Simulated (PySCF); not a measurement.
Caution: the unrestricted state is spin-contaminated.  The multiplicity is imposed and other spin states were not computed.

[Mo(Cl)3] (charge 0, multiplicity 2)

Level of theory: TPSSh-D3(BJ)/def2-TZVP // BP86-D3(BJ)/def2-SVP in PySCF.

```json
{
 "highest_occupied_spin_orbital": "-6.24 eV",
 "dipole_moment": "0.25 D",
 "charge on the central atom (Mulliken)": "1.05 e",
 "spin population on the central atom (Mulliken)": "0.92",
 "total_energy": "-39429.40 eV",
 "cost": "very roughly 19 core-minutes"
}
```

Bonds (Å): Mo1–Cl2 2.247, Mo1–Cl3 2.252, Mo1–Cl4 2.252. Bond angles (°): Cl2–Mo1–Cl3 121.1, Cl2–Mo1–Cl4 121.4, Cl3–Mo1–Cl4 117.2.
Charge 0, spin multiplicity 2.
